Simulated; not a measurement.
Values are calculated unless marked as measured or tabulated.
All-electron atom: Cm4+ in [Rn] 5f6. Code: a radial shooting solver on a logarithmic mesh with Libxc functionals. Model: scalar-relativistic Kohn-Sham, r2SCAN, spin-unpolarised, spherical densities, finite nucleus; meta-GGA in the generalised Kohn-Sham scheme; Fermi nuclear charge, rms radius 5.8153 fm.

Normalised radial functions P(r) = r R(r), r in bohr:

```
   r/bohr * 5s, o 6p (the largest magnitude, 1.49, reaches the edge; | marks zero, & curves that meet)
 0.001444                             o   *
 0.002241                             o    *
  0.00348                             o    *
 0.005361                             |o    *
 0.008324                             |o  *
  0.01292                             |*o
  0.01991                         *   |  o
  0.03091                     *       |  o
  0.04761                        *    |o
  0.07393                          o  |     *
   0.1148                         o   |          *
   0.1768                      *      | o
   0.2745               *             |     o
   0.4229                        o    |              *
   0.6566                      o      |                          *
     1.02                             |        *o
     1.57                             |*               o
    2.438                             *       o
    3.786                             *o
```

5s: eigenvalue -419.72 eV, 4 radial nodes at r = 0.0142, 0.0593, 0.154, 0.348 bohr, <r> = 0.615 bohr, 90 % of the charge inside 0.866 bohr. 6p: eigenvalue -64.003 eV, 4 radial nodes at r = 0.0562, 0.159, 0.364, 0.815 bohr, <r> = 1.60 bohr, 90 % of the charge inside 2.28 bohr.

Timing: the calculation behind this took 0.2 s on one thread (processor not recorded).
